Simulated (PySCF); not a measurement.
Method: PBE-D3(BJ)/def2-TZVP // PBE0-D3(BJ)/def2-SVP in PySCF 2.14.0. All species are isolated molecules in the gas phase. Delta-SCF ions had no search for a lower state. Excitations are Tamm–Dancoff values on a coarser integration grid. The basis has no diffuse functions, so Rydberg states are missing or too high.

Reference species (SMILES): `c12[c]([SnH2][CH]=C1)cccc2` (neutral, multiplicity 1).

- LUMO: -2.16 eV
- HOMO–LUMO gap: 3.52 eV
- brightest of the four lowest singlets (TDA): 4.26 eV
- vertical ionisation energy (Delta-SCF): 8.09 eV

Changed species: `C1(C=Cc2c1cccc2)=C` (E = C(=C); the reference has E = [SnH2]).

### Question
Predict the effect on the LUMO, HOMO–LUMO gap, brightest of the four lowest singlets (TDA) and vertical ionisation energy (Delta-SCF).

### Answer
the LUMO falls by 0.52 eV, to -2.68 eV; the HOMO–LUMO gap decreases by 0.77 eV, to 2.75 eV; the brightest of the four lowest singlets (TDA) rises by 0.81 eV, to 5.07 eV; the vertical ionisation energy (Delta-SCF) falls by 0.21 eV, to 7.88 eV.
